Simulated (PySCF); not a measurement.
# Substituent chemical shifts

Parent skeleton `[GaH3-:1][O+:2]1[CH2:3][CH2:4][CH2:5][CH2:6]1`; one hydrogen on atom 1 is replaced by X. Hydrogens on one atom are averaged.

Computed data (PySCF): PBE0-D3(BJ)/def2-SVP geometry, shieldings: GIAO PBE0/pcSseg-1. Non-relativistic Hamiltonian, in vacuum, equivalent nuclei averaged, a single conformation.

Scale: 71Ga vs GaH4-; 17O against H2O; 13C and 1H vs TMS (reference shieldings calculated alike).

Parent (X = H): Ga1 262.3, O2 35.8, C3/C6 72.9, C4/C5 28.6, H(Ga1) 4.61, H(C3)/H(C6) 3.81, H(C4)/H(C5) 1.81 ppm. Effects are Δδ = δ(X) − δ(H), positive for deshielding.

Question: Give Δδ (ppm) for X = OSiH3, cPr, CH=NMe, NHSiH3, C2H5.

Answer: 
```
     X                       SMILES    Ga1     O2  C3/C6  C4/C5  H(Ga1)  H(C3)/H(C6)  H(C4)/H(C5)
 OSiH3   [SiH3][O][GaH2-][O+]1CCCC1  -23.5  +44.8   +0.2   -2.4   -0.06        +0.10        +0.22
   cPr  C1CC[O+]([GaH2-][CH]2CC2)C1  +66.4  +28.5   -1.9   -3.4   -0.19        +0.04        +0.05
CH=NMe   C/N=[CH]/[GaH2-][O+]1CCCC1  -22.3  +28.7   -0.3   -3.9   -0.15        +0.07        +0.09
NHSiH3  [SiH3][NH][GaH2-][O+]1CCCC1  +12.2  +35.4   -3.2   -3.5   -0.19        +0.14        +0.03
  C2H5      C[CH2][GaH2-][O+]1CCCC1  +79.5  +26.1   -1.6   -3.4   +0.04        -0.07        +0.05
```

Question: Which position responds most, and to which substituents?

Answer: Ga1: from -23.5 ppm with OSiH3 to +79.5 ppm with C2H5.

Experimental scales use liquid or dissolved standards, which lie at an offset from isolated H2O (liquid H2O: subtract about 36 ppm).

Run times: 6 timed runs behind this (PBE0/pcSseg-1 NMR shielding; inputs of 17 to 24 atoms) needed 40 s to 1.9 min of wall time each (median 51 s), on one thread of various Arm Neoverse and Intel Xeon processors. The hosts were shared with other jobs, which can slow a run.
